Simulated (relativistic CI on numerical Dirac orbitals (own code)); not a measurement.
# Am⁶⁺: 6s photoemission

Computed with this model: Dirac-Coulomb-Breit CI, separate exchange-only KLI orbitals for each configuration, a model potential for QED, valence Slater integrals scaled by 0.9, multiplet model of photoemission in the sudden approximation; configurations [Rn] 5f3 → [Xe] 4f14 5d10 5f3 6s 6p6; 80 K; Lorentzian 1.4 eV and Gaussian 0.6 eV FWHM. Energies are those of the free ion, without screening or charge transfer. The energies are binding energies and can lie tens of eV above those of solids. Without intra-shell correlation the exchange splitting of an s hole comes out too large, often by half or more. S is read from ⟨S²⟩ = S(S + 1).

free ion: ground-state S = 1.36, centroid 134.11 eV. Peaks (eV, height): 133.2 (100), 136.2 (38).

Strongest unbroadened transitions for free ion:

```
Energy (eV)  Relative strength
     133.05              100.0
     133.62               63.3
     135.70               21.1
     135.89                0.4
     136.34                0.3
     136.52               29.4
     136.81                0.3
     136.99                7.8
     137.62                1.8
     137.95                0.0
     138.80                0.0
     138.86                0.0
     138.90                0.0
     139.31                0.1
```
